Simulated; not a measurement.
Consider the ligand exchange at the Si–C bond: `[SiH3][CH2][ZnH]` + `N=C(F)F` → `FC(F)=N[SiH3]` + `[CH3][ZnH]`.

Gas-phase electronic energies from the program, PBE0-D4/def2-TZVP geometries. CCSD(T)/CBS adds triple-zeta CCSD(T) − MP2 to the extrapolated MP2 energy (def2 sets, frozen cores). DFT in def2-TZVPP. Scalar relativity is left out up to krypton. Each species was taken in one conformer, which may not be the lowest.

`[SiH3][CH2][ZnH]`:

Cartesian coordinates in Å:
```
Si 0.275 -0.997 -0.708
C 0.374 0.229 0.685
Zn -0.955 1.645 0.571
H -1.063 -1.653 -0.736
H 1.299 -2.078 -0.619
H 0.462 -0.315 -2.021
H 1.368 0.690 0.699
H 0.243 -0.291 1.641
H -2.003 2.770 0.489
```

`N=C(F)F`:

```xyz
5

N     0.168    0.283    0.933
C     0.014   -0.274   -0.159
F     0.207   -1.550   -0.348
F    -0.358    0.264   -1.305
H    -0.030    1.277    0.879
```

`FC(F)=N[SiH3]`:

```xyz
8

F     2.550    0.644    0.765
C     1.349    0.139    0.613
F     1.211   -0.812    1.523
N     0.539    0.510   -0.226
Si   -1.073   -0.023   -0.578
H    -1.965    1.149   -0.420
H    -1.083   -0.482   -1.987
H    -1.529   -1.124    0.311
```

`[CH3][ZnH]`:

```xyz
6

C     0.656   -0.052    0.263
Zn   -1.142    0.091   -0.457
H     0.638   -0.420    1.292
H     1.262   -0.744   -0.329
H     1.158    0.918    0.262
H    -2.571    0.206   -1.030
```

Q: Is it downhill or uphill in electronic energy at CCSD(T)/CBS, and by how much? (Best estimate.)

A: The calculation gave: Downhill: ΔE = -38.6 kJ/mol.

Q: What do these levels give: BLYP-D4, PBE0-D4, ωB97X-V, LC-ωPBE, RPA@PBE/def2-TZVPP, CCSD(T)/def2-SVP? (Estimate.)

A: The calculation gave: BLYP-D4 -45.2, PBE0-D4 -36.0, ωB97X-V -41.3, LC-ωPBE -38.7, RPA@PBE/def2-TZVPP -36.7, CCSD(T)/def2-SVP -29.3 kJ/mol.

Largest T1 diagnostic among the species: 0.014.

In def2-TZVPP, CCSD(T) changes the Hartree–Fock value by +12.1 kJ/mol (the triples alone add +1.1 kJ/mol) and MP2 changes it by +8.1 kJ/mol. Leaving LDA and LC-ωPBE aside and taking each functional with its dispersion term where it has one, the values, not all of them listed here, spread over 11.5 kJ/mol, from CAM-B3LYP-D4 to revPBE-D4.

Wall times of runs on species here (5 to 9 atoms): revPBE-D4/def2-TZVPP single point (4 runs), 0.75 to 2.4 s each on 2 to 4 threads; LC-wPBE/def2-TZVPP single point (4 runs), 0.9 to 3.1 s each on 2 to 4 threads; PBE0-D4/def2-TZVPP single point (4 runs), 1 to 3.3 s each on 2 to 4 threads; CCSD(T)/def2-SVP single point (2 runs), 1.8 to 4.7 s each on 2 threads; PBE0-D4/def2-TZVP relaxation (4 runs), 3.7 to 55 s each on 2 to 4 threads; CCSD(T)/def2-TZVPP single point (2 runs), 29 s to 2.2 min each on 2 threads. They ran on various Arm Neoverse and Intel Xeon processors. The hosts were shared with other jobs. The program was a development build.
